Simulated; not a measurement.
Values are calculated unless marked as measured or tabulated.
Neutral thorium, 90 electrons, occupied as [Rn] 6d2 7s2 (the NIST ground configuration). Code: a radial shooting solver on a logarithmic mesh with Libxc functionals. Model: scalar-relativistic Kohn-Sham, PBE, spin-polarised, spherical densities, point nucleus; open shells are filled with parallel spins first (spin-orbit coupling, left out, can overturn this in heavy ions).

Normalised radial functions P(r) = r R(r), r in bohr:

```
   r/bohr * 6s down, o 6d up (the largest magnitude, 0.905, reaches the edge; | marks zero, & curves that meet)
 0.001462                             o *
 0.002013                             o  *
 0.002772                             o  *
 0.003817                             o   *
 0.005257                             o   *
 0.007239                             o   *
  0.00997                             o  *
  0.01373                             o*
  0.01891                            *o
  0.02604                         *   |o
  0.03586                       *     |o
  0.04938                         *   | o
    0.068                             |* o
   0.0944                             |   o  *
     0.13                             | o    *
    0.179                           *o|
   0.2465                  *     o    |
   0.3395                        *o   |
   0.4676                             | o         *
   0.6439                             |       o     *
   0.8867                      *      |      o
    1.221  *                       o  |
    1.682   *           o             |
    2.316          o     *            |
    3.189            o             *  |
    4.392                  o          *
    6.048                        o    *
    8.329                           o *
    11.47                             &
```

6s down: eigenvalue -45.604 eV, 5 radial nodes at r = 0.0160, 0.0654, 0.168, 0.372, 0.814 bohr, <r> = 1.53 bohr, 90 % of the charge inside 2.17 bohr. 6d up: eigenvalue -3.452 eV, 3 radial nodes at r = 0.160, 0.430, 1.13 bohr, <r> = 3.11 bohr, 90 % of the charge inside 4.80 bohr.

Time and hardware: the calculation behind this took 0.36 s of wall time on one thread (processor not recorded).
